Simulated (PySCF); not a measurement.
C3H7O2, charge -1, singlet, geometry from GFN2-xTB (a state made from the parent by changing its charge), with bond 12-4 at 1.3 times its length; DF-PBE0/cc-pVDZ in PySCF.

Input for PySCF:
```python
from pyscf import gto, scf, dft

mol = gto.M(
    atom='''
C     1.97773645    0.37732039    0.06576678
O     1.17788326   -0.60494902   -0.51743340
C    -0.19546229   -0.21479237   -0.66583173
C    -1.02995615    0.04689024    0.64236821
O    -2.29363174    0.24498665    0.40611482
H     1.89310648    1.33391365   -0.47278045
H     1.71951790    0.55392028    1.11650170
H     3.01068901    0.02232612    0.00599687
H    -0.66224896   -1.04470813   -1.20093556
H    -0.24875420    0.68322052   -1.30180775
H    -0.79392121   -0.85256159    1.31869963
H    -0.34921532    1.19113495    1.32966067
''',
    basis='cc-pvdz',
    charge=-1,
    verbose=4,
)

mf = dft.RKS(mol)
mf.xc = 'pbe0'
mf.DIIS = scf.EDIIS
mf = mf.density_fit(auxbasis='def2-universal-jkfit')
mf.kernel()
mf.analyze()
```

Q: What does PySCF print? Leave out banner, timings and long lists.

A: 
```
PySCF version 2.14.0

[INPUT] verbose = 4
[INPUT] num. atoms = 12
[INPUT] num. electrons = 42
[INPUT] charge = -1
[INPUT] spin (= nelec alpha-beta = 2S) = 0
[INPUT] symmetry False subgroup None
[INPUT] Mole.unit = angstrom
[INPUT] Symbol           X                Y                Z      unit          X                Y                Z       unit  Magmom
[...]
nuclear repulsion = 180.096048457019
number of shells = 46
number of NR pGTOs = 179
number of NR cGTOs = 105
basis = cc-pvdz
ecp = {}

******** <class 'pyscf.df.df_jk.DFRKS'> ********
method = DFRKS
initial guess = minao
damping factor = 0
level_shift factor = 0
DIIS = <class 'pyscf.scf.diis.EDIIS'>
diis_start_cycle = 1
diis_space = 8
diis_damp = 0
SCF conv_tol = 1e-09
SCF conv_tol_grad = None
SCF max_cycles = 50
direct_scf = False
XC library pyscf.dft.libxc version 7.1.2
    S. Lehtola, C. Steigemann, M. J. T. Oliveira, and M. A. L. Marques,  SoftwareX 7, 1–5 (2018)
XC functionals = pbe0
    C. Adamo and V. Barone,  J. Chem. Phys. 110, 6158 (1999)
    M. Ernzerhof and G. E. Scuseria,  J. Chem. Phys. 110, 5029 (1999)
radial grids:
    Treutler-Ahlrichs [JCP 102, 346 (1995); DOI:10.1063/1.469408] (M4) radial grids

becke partition: Becke, JCP 88, 2547 (1988); DOI:10.1063/1.454033
pruning grids: <function nwchem_prune>
grids dens level: 3
symmetrized grids: False
atomic radii adjust function: <function treutler_atomic_radii_adjust>
small_rho_cutoff = 0
Set gradient conv threshold to 3.16228e-05
Initial guess from minao.
tot grids = 139176
******** <class 'pyscf.df.df.DF'> ********
auxbasis = def2-universal-jkfit
init E= -268.85644812109
[...]
cycle= 1 E= -268.378061000424  delta_E= 0.478  |g|= 1.03  |ddm|= 3.07
[...]
cycle= 2 E= -265.091346386739  delta_E= 3.29  |g|= 2.94  |ddm|= 16.3
[...]
cycle= 3 E= -267.971903901531  delta_E= -2.88  |g|= 1.65  |ddm|= 16.4
[...]
cycle= 4 E= -268.179226691959  delta_E= -0.207  |g|= 1.37  |ddm|= 0.639
[...]
cycle= 5 E= -268.179226693187  delta_E= -1.23e-09  |g|= 1.37  |ddm|= 1.94e-09
[...]
cycle= 6 E= -268.179226695928  delta_E= -2.74e-09  |g|= 1.37  |ddm|= 4.34e-09
[...]
cycle= 7 E= -268.179226685356  delta_E= 1.06e-08  |g|= 1.37  |ddm|= 1.67e-08
[...]
cycle= 8 E= -268.179226693547  delta_E= -8.19e-09  |g|= 1.37  |ddm|= 1.3e-08
[...]
cycle= 9 E= -268.179226691878  delta_E= 1.67e-09  |g|= 1.37  |ddm|= 2.64e-09
[...]
cycle= 10 E= -268.179226692161  delta_E= -2.83e-10  |g|= 1.37  |ddm|= 4.48e-10
[...]
cycle= 11 E= -258.944401088706  delta_E= 9.23  |g|= 4.26  |ddm|= 21.1
[...]
cycle= 12 E= -266.394836811762  delta_E= -7.45  |g|= 2.94  |ddm|= 21.2
[...]
cycle= 13 E= -267.579469578292  delta_E= -1.18  |g|= 2.12  |ddm|=  2.5
[...]
cycle= 14 E= -267.579469582278  delta_E= -3.99e-09  |g|= 2.12  |ddm|= 4.93e-09
[...]
cycle= 15 E= -267.579469629068  delta_E= -4.68e-08  |g|= 2.12  |ddm|= 5.79e-08
[...]
cycle= 16 E= -267.579469581814  delta_E= 4.73e-08  |g|= 2.12  |ddm|= 5.85e-08
[...]
cycle= 17 E= -267.579469581978  delta_E= -1.65e-10  |g|= 2.12  |ddm|= 2.03e-10
[...]
cycle= 18 E= -267.579469582159  delta_E= -1.81e-10  |g|= 2.12  |ddm|= 2.24e-10
[...]
cycle= 19 E= -267.579469582216  delta_E= -5.71e-11  |g|= 2.12  |ddm|= 7.24e-11
[...]
cycle= 20 E= -254.027583797449  delta_E= 13.6  |g|= 4.35  |ddm|= 22.2
[...]
cycle= 21 E= -257.411576145422  delta_E= -3.38  |g|=  5.4  |ddm|= 23.5
[...]
cycle= 22 E= -266.766695593042  delta_E= -9.36  |g|= 2.91  |ddm|= 8.33
[...]
cycle= 23 E= -266.766695622543  delta_E= -2.95e-08  |g|= 2.91  |ddm|= 2.71e-07
[...]
cycle= 24 E= -266.766695624148  delta_E= -1.61e-09  |g|= 2.91  |ddm|= 1.47e-08
[...]
cycle= 25 E= -266.766695622525  delta_E= 1.62e-09  |g|= 2.91  |ddm|= 1.49e-08
[...]
cycle= 26 E= -266.766695620458  delta_E= 2.07e-09  |g|= 2.91  |ddm|= 1.9e-08
[...]
cycle= 27 E= -266.766695613428  delta_E= 7.03e-09  |g|= 2.91  |ddm|= 6.45e-08
[...]
cycle= 28 E= -266.766695621565  delta_E= -8.14e-09  |g|= 2.91  |ddm|= 7.46e-08
[...]
cycle= 29 E= -239.702494239528  delta_E= 27.1  |g|= 5.73  |ddm|= 17.3
[...]
cycle= 30 E= -219.133688342958  delta_E= 20.6  |g|= 9.51  |ddm|= 26.6
[...]
cycle= 31 E= -255.296139274053  delta_E= -36.2  |g|= 6.23  |ddm|= 20.4
[...]
cycle= 32 E= -255.296139274022  delta_E= 3.08e-11  |g|= 6.23  |ddm|= 9.73e-11
[...]
cycle= 33 E= -255.296139278203  delta_E= -4.18e-09  |g|= 6.23  |ddm|= 1.28e-08
[...]
cycle= 34 E= -255.296139274227  delta_E= 3.98e-09  |g|= 6.23  |ddm|= 1.21e-08
[...]
cycle= 35 E= -255.296139274042  delta_E= 1.86e-10  |g|= 6.23  |ddm|= 5.61e-10
[...]
cycle= 36 E= -255.296139275319  delta_E= -1.28e-09  |g|= 6.23  |ddm|= 3.89e-09
[...]
cycle= 37 E= -255.29613927404  delta_E= 1.28e-09  |g|= 6.23  |ddm|= 3.9e-09
[...]
cycle= 38 E= -215.071375076427  delta_E= 40.2  |g|= 9.27  |ddm|= 16.5
[...]
cycle= 39 E= -187.059343115135  delta_E=   28  |g|= 12.1  |ddm|= 23.5
[...]
cycle= 40 E= -242.082750056207  delta_E=  -55  |g|= 7.72  |ddm|= 20.7
[...]
cycle= 41 E= -242.797734201703  delta_E= -0.715  |g|= 7.63  |ddm|= 0.755
[...]
cycle= 42 E= -242.797734361162  delta_E= -1.59e-07  |g|= 7.63  |ddm|= 1.75e-07
[...]
cycle= 43 E= -242.797734291816  delta_E= 6.93e-08  |g|= 7.63  |ddm|= 1.18e-07
[...]
cycle= 44 E= -242.797734101877  delta_E= 1.9e-07  |g|= 7.63  |ddm|= 1.93e-07
[...]
cycle= 45 E= -242.797734182234  delta_E= -8.04e-08  |g|= 7.63  |ddm|= 2.5e-07
[...]
cycle= 46 E= -242.797734201587  delta_E= -1.94e-08  |g|= 7.63  |ddm|= 6.39e-08
[...]
cycle= 47 E= -164.139482133279  delta_E= 78.7  |g|= 11.7  |ddm|=   21
[...]
cycle= 48 E= -172.279107061764  delta_E= -8.14  |g|= 12.2  |ddm|= 22.7
[...]
cycle= 49 E= -219.670351115584  delta_E= -47.4  |g|= 10.5  |ddm|= 24.6
[...]
cycle= 50 E= -238.037974998449  delta_E= -18.4  |g|= 7.76  |ddm|= 11.5
SCF not converged.
SCF energy = -238.037974998449
**** SCF Summaries ****
Total Energy =                        -238.037974998449073
Nuclear Repulsion Energy =             180.096048457018668
One-electron Energy =                 -743.114643161331514
Two-electron Energy =                  324.980619705863774
Two-electron Coulomb Energy =          364.290705388168135
DFT Exchange-Correlation Energy =      -39.310085682304361
HOMO-LUMO gap [eV] =                     1.285623323868361
**** MO energy ****
[...]
 ** Mulliken pop on meta-lowdin orthogonal AOs  **
 ** Mulliken pop  **
 ** Mulliken atomic charges  **
charge of    0C =      3.75128
charge of    1O =     -2.03289
charge of    2C =     -6.31264
charge of    3C =      3.26562
charge of    4O =     -1.58998
charge of    5H =      0.94851
charge of    6H =      0.98802
charge of    7H =      0.99366
charge of    8H =     -1.43997
charge of    9H =     -1.39210
charge of   10H =      0.83877
charge of   11H =      0.98173

WARN: System has nonzero charge -1; the dipole moment is origin-dependent.
Location of origin: [0. 0. 0.]

Dipole moment(X, Y, Z, Debye): 67.96061, 37.51333, 82.45323
```

The run did not converge; its last values are not results.
